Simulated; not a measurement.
Input:

Input:
```yaml
crystal:
  periodic: [false, false, false]
  atoms:
    - {symbol: F, position_ang: [1.61484385, -0.70804853, 0.00110808]}
    - {symbol: C, position_ang: [0.62334450, 0.18610362, -0.01767449]}
    - {symbol: C, position_ang: [-0.63636284, -0.20709400, 0.00729295]}
    - {symbol: F, position_ang: [-1.62752502, 0.68755181, -0.01134787]}
    - {symbol: H, position_ang: [0.96394584, 1.20964031, -0.05349123]}
    - {symbol: H, position_ang: [-0.97726278, -1.23053606, 0.04340223]}
basis:
  gaussian:
    orbitals: def2-TZVP
hamiltonian:
  xc: b3lyp
  dispersion: d3bj
relax: {f_tol: 0.002, max_steps: 150}
```

Task: Predict the final energy.

Result: -277.18021 Eh (B3LYP-D3(BJ)/def2-TZVP). The basis has 136 functions.
